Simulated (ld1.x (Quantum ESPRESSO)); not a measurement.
# neptunium, ultrasoft: configuration errors across variants

```
Element                 : Np (Z = 93)
Generator               : ld1.x (Quantum ESPRESSO) 7.5
Type                    : ultrasoft
Functional              : LDA (PZ)
Relativity              : scalar-relativistic
Frozen core             : [Xe] 4f14 5d10
Valence charge          : 15
Reference configuration : 5f4 6s2 6p6 6d1 7s1.75 7p0.25
Partial waves           : 6s (bound): rcut 1.80, rcutus 2.00 bohr; 7s (bound): rcut 1.80, rcutus 2.00 bohr; 6p (bound): rcut 2.50, rcutus 2.80 bohr; 7p (bound): rcut 2.50, rcutus 2.80 bohr; 6d (bound): rcut 2.10, rcutus 2.80 bohr; 6d channel at 0.45 Ry: rcut 2.10, rcutus 2.80 bohr; 5f (bound): rcut 1.35, rcutus 1.50 bohr; 5f channel at 0.85 Ry: rcut 1.35, rcutus 1.50 bohr
Local potential         : all-electron potential smoothed inside 2.25 bohr (lloc = -1)
Core correction         : none
Augmentation charge     : PSQ, inside the norm-conserving radii
```

All-electron excitation energies from the reference (eV): (1) 5f4 6s2 6p6 6d1 7s2 7p0 -0.822; (2) 5f4 6s2 6p6 6d1 7s1 7p0 6.226; (3) 5f4 6s2 6p6 6d1 7s0 7p0 18.783; (4) 5f4 6s2 6p6 6d2 7s1 7p0 1.314; (5) 5f4 6s2 6p6 6d1 7s0 7p1 10.473; (6) 5f5 6s2 6p6 6d0 7s2 7p0 -1.779; (7) 5f4 6s2 6p6 6d0 7s2 7p0 4.749.

The overlap operator is not positive definite (basis up to 400 Ry) in “base”, “local potential all-electron potential smoothed inside 1.15 bohr (lloc = -1)”, “wave 6d channel at 0.45 Ry: rcut 2.10, rcutus 2.80 bohr becomes 6d channel at 2.88 Ry: rcut 2.10, rcutus 2.80 bohr”, “waves 6s (bound): rcut 1.60, rcutus 1.70 bohr; 7s (bound): rcut 1.60, rcutus 1.70 bohr”. Such files are unfit for use, however small their errors in these radial tests.

6 further variants failed, have other tests or another functional or relativity, and are left out.

A true bound ghost makes a file unfit for plane-wave use even where its test errors are small: the radial tests pick states by their node count and pass the ghost by.

Errors AE − PS in meV (a dash: test not solved or not reliable):

```tsv
change	(1)	(2)	(3)	(4)	(5)	(6)	(7)	bound ghosts
base	+0.3	-3.7	-10	-3.1	-13	-0.8	-6.7	not determined (overlap not positive)
waves 6p (bound): rcut 1.90, rcutus 2.02 bohr; 7p (bound): rcut 1.90, rcutus 2.02 bohr	+0.4	-3.4	-9.3	-3.9	-5.3	-52	-3.9	none
local potential all-electron potential smoothed inside 1.15 bohr (lloc = -1)	+0.3	-3.7	-10	-3.0	-12	–	–	s, d (p not tested, overlap not positive)
wave 6d channel at 0.45 Ry: rcut 2.10, rcutus 2.80 bohr becomes 6d channel at 2.88 Ry: rcut 2.10, rcutus 2.80 bohr	+0.3	-3.7	-10	-3.3	-13	-0.8	-6.7	not determined (overlap not positive)
type TM; waves now 6s (bound): rc 2.00 bohr; 6p (bound): rc 2.80 bohr; 6d (bound): rc 2.80 bohr; 5f (bound): rc 1.50 bohr; local potential all-electron potential smoothed inside 1.90 bohr (lloc = -2)	-29	+35	+136	+30	+235	-62	-55	none
waves 6s (bound): rcut 1.60, rcutus 1.70 bohr; 7s (bound): rcut 1.60, rcutus 1.70 bohr	+0.4	-4.0	-12	-1.9	-6.3	-7.8	-3.6	not determined (overlap not positive)
```

(1) Give the same row for: local potential all-electron potential smoothed inside 3.16 bohr (lloc = -1).

Answers

(1) +0.3, -3.6, -9.9, -3.1, -14, -47, -6.6; bound ghosts: none.

Time and hardware: 7 timed runs behind this took 2.9 to 5.3 s of wall time each (median 3.4 s), on one thread (processor not recorded).
